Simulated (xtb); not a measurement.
Here is a job for xtb.
```
$ xtb mol.xyz --gfn 1 --uhf 2 --etemp 5000 --json

# file mol.xyz
6

Cl     2.09141099     0.25449089     0.59949348
C      1.01747801    -0.42814838    -0.55146569
C     -0.38233112    -0.26504350    -0.44338425
Cl    -1.12195689     1.23301851    -0.87628124
Cl    -1.28150018    -1.18533211     0.70691994
H      1.49390213    -0.97786253    -1.34314731
```

**Question.** What Mulliken charges in atom order does GFN1-xTB (xtb) give?

**Answer.** Cl1 -0.03, C2 -0.01, C3 0.11, Cl4 -0.06, Cl5 -0.06, H6 0.05

**Question.** Estimate the total energy (a free energy at this electronic temperature) that GFN1-xTB returns for this input.

**Answer.** -17.3840 Eh

**Question.** What dipole moment does GFN1-xTB give?

**Answer.** 0.95 D
